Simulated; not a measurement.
Reactions of Cl$_{2}$FH$_{3}$SSi$_{2}$, SMILES `F[SiH](Cl)S[SiH2]Cl`.

Gas-phase electronic energies from the program, PBE0-D4/def2-TZVP geometries. CCSD(T)/CBS adds triple-zeta CCSD(T) − MP2 to the extrapolated MP2 energy (def2 sets, frozen cores). This one scheme is used for every species. Elements past krypton have def2 core potentials. For Ag, Br, I outer-core shells are correlated without core-valence functions, which leaves a few kJ/mol of doubt a bond. Scalar relativity is left out up to krypton. One conformer a species, not always the lowest.

**Question.** Order these by ΔE at CCSD(T)/CBS, lowest first. (Estimate.)
A. `F[SiH](Cl)S[SiH2]Cl` + `ClC1(Br)O[SiH2]1` → `F[Si](Cl)(Cl)S[SiH2]Cl` + `BrC1O[SiH2]1`
B. `F[SiH](Cl)S[SiH2]Cl` + CH₃OH → `CO[SiH](F)S[SiH2]Cl` + HCl
C. `F[SiH](Cl)S[SiH2]Cl` + `FCO[SiH2][SiH3]` → `F[Si](F)(Cl)S[SiH2]Cl` + `CO[SiH2][SiH3]`
D. `F[SiH](Cl)S[SiH2]Cl` + `CO[SiH2]C` → `CO[SiH2][SiH2]Cl` + `CS[SiH](F)Cl`
E. `F[SiH](Cl)S[SiH2]Cl` + `CCC(C)F` → `C[C@H](F)[Si@H](F)Cl` + `CCS[SiH2]Cl`
F. `F[SiH](Cl)S[SiH2]Cl` + `CCI` → `F[SiH](Cl)I` + `CCS[SiH2]Cl`
G. `F[SiH](Cl)S[SiH2]Cl` + `[Cl][Ag]` → `Cl[SiH2]S[SiH](Cl)Cl` + `[F][Ag]`
H. `F[SiH](Cl)S[SiH2]Cl` + H–F → `F[SiH](F)Cl` + `S[SiH2]Cl`

**Answer.** C (-197.0 kJ/mol), A (-163.7 kJ/mol), H (-84.8 kJ/mol), B (-17.9 kJ/mol), F (-8.2 kJ/mol), E (+108.3 kJ/mol), D (+126.3 kJ/mol), G (+160.8 kJ/mol).

Largest T1 diagnostic: 0.023, for `[F][Ag]`.

Wall-clock times of runs on species here (2 to 14 atoms): PBE0-D4/def2-TZVP relaxation (24 runs), 0.65 s to 2.8 min each on 2 to 4 threads, plus one NVIDIA H100 GPU for 5 of the runs; PBE0-D4/def2-TZVP vibrational analysis (16 runs), 1.2 s to 3.2 min each on 2 to 4 threads. They ran on various AMD EPYC, Arm Neoverse and Intel Xeon processors (where recorded). Some hosts and some GPUs were shared with other jobs. The program was a development build.
